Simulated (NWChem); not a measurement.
```tsv
	SMILES	formula	geometry optimised at
A	[GeH3][Mg][SeH]	MgGeH4Se	PBE0/def2-SVP
B	[Br][Ba][Br]	BaBr2	PBE0/def2-SVP
C	B(Br)C=C	C2H4BBr	PBE0/def2-SVP
D	[Cl][Al]([F])[SH]	AlHSClF	PBE0/def2-SVP
```

**Question.** Rank by dipole moment, lowest first, as NWChem gives it at M06-L/def2-SVP; def2 core potentials past Kr. Flexible species stand in one conformer each, which need not be the lowest.

**Answer.** A (0.64 D), D (1.17 D), C (1.67 D), B (6.75 D)
